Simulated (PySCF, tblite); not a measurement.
Isomers of C6H12OSi, one GFN2-xTB conformer each. Single-point energies are computed at PBE0/pcSseg-1 (PySCF, gas phase, no added dispersion term), electronic only.

| SMILES | GFN2-xTB relative energy (kcal/mol) |
| --- | --- |
| [SiH3]C[C@H]1C=COCC1 | 0.0 |
| CC(=O)[C@@H]1C[C@]1(C)[SiH3] | 3.4 |
| C=C[SiH2][C@H](C=O)CC | 31.4 |

Conformers: `[SiH3:1][CH2:2][C@H:3]1[CH:4]=[CH:5][O:6][CH2:7][CH2:8]1` with Si1–C2–C3–C4 179°, C2–C3–C4–C5 138°, C4–C5–O6–C7 10°, C5–O6–C7–C8 -42°, O6–C7–C8–C3 62°; `[CH3:1][C:2](=[O:3])[C@@H:4]1[CH2:5][C@:6]1([CH3:7])[SiH3:8]` with C1–C2–C4–C5 -130°; `[CH2:1]=[CH:2][SiH2:3][C@H:4]([CH:5]=[O:6])[CH2:7][CH3:8]` with C1–C2–Si3–C4 -76°, C2–Si3–C4–C5 62°, Si3–C4–C5–O6 84°, Si3–C4–C7–C8 -173°.

What does PBE0/pcSseg-1 give for the same structures?

| SMILES | PBE0/pcSseg-1 E (Eh) | PBE0/pcSseg-1 (kcal/mol) | GFN2-xTB (kcal/mol) | point group |
| --- | --- | --- | --- | --- |
| CC(=O)[C@@H]1C[C@]1(C)[SiH3] | -600.01246 | 0.0 | 3.4 | C1 |
| [SiH3]C[C@H]1C=COCC1 | -600.00983 | 1.7 | 0.0 | C1 |
| C=C[SiH2][C@H](C=O)CC | -600.00462 | 4.9 | 31.4 | C1 |

GFN2-xTB puts [SiH3]C[C@H]1C=COCC1 lowest instead; measured from each level's own lowest isomer, the values differ by up to 26.5 kcal/mol (C=C[SiH2][C@H](C=O)CC: 31.4 against 4.9). As drawn, the lowest has a three-membered ring, which the highest lacks; the highest has a C=C bond outside aromatic rings, which the lowest lacks. Neighbours under 2.5 kcal/mol apart (CC(=O)[C@@H]1C[C@]1(C)[SiH3] and [SiH3]C[C@H]1C=COCC1) can change places with a better method, another conformer or zero-point energy.

Which frontier levels, dipoles and rotational constants go with these structures?

```json
{"SMILES": "CC(=O)[C@@H]1C[C@]1(C)[SiH3]", "HOMO (eV, PBE0/pcSseg-1)": "-7.48", "LUMO (eV)": "-0.73", "dipole (D)": "3.76", "A, B, C (MHz)": "2491, 1418, 1076"}
{"SMILES": "[SiH3]C[C@H]1C=COCC1", "HOMO (eV, PBE0/pcSseg-1)": "-6.41", "LUMO (eV)": "0.60", "dipole (D)": "0.65", "A, B, C (MHz)": "4175, 905.8, 780.5"}
{"SMILES": "C=C[SiH2][C@H](C=O)CC", "HOMO (eV, PBE0/pcSseg-1)": "-7.14", "LUMO (eV)": "-1.03", "dipole (D)": "3.06", "A, B, C (MHz)": "2051, 1127, 956.5"}
```

What happens when harmonic zero-point energies from GFN2-xTB frequencies are added?

```
                      SMILES  ZPE (kcal/mol)  electronic (kcal/mol)  with ZPE (kcal/mol)
CC(=O)[C@@H]1C[C@]1(C)[SiH3]            99.9                    0.0                  0.0
        [SiH3]C[C@H]1C=COCC1           101.2                    1.7                  2.9
       C=C[SiH2][C@H](C=O)CC            99.8                    4.9                  4.9
```

The zero-point energies span 1.4 kcal/mol. The order is unchanged.

Wall times with 20 atoms in the input: PBE0/pcSseg-1 NMR shielding in PySCF (3 runs), 35 to 65 s each. They ran on one thread of various Arm Neoverse processors. The times give a sense of scale. The hosts were shared, so the times are rough.
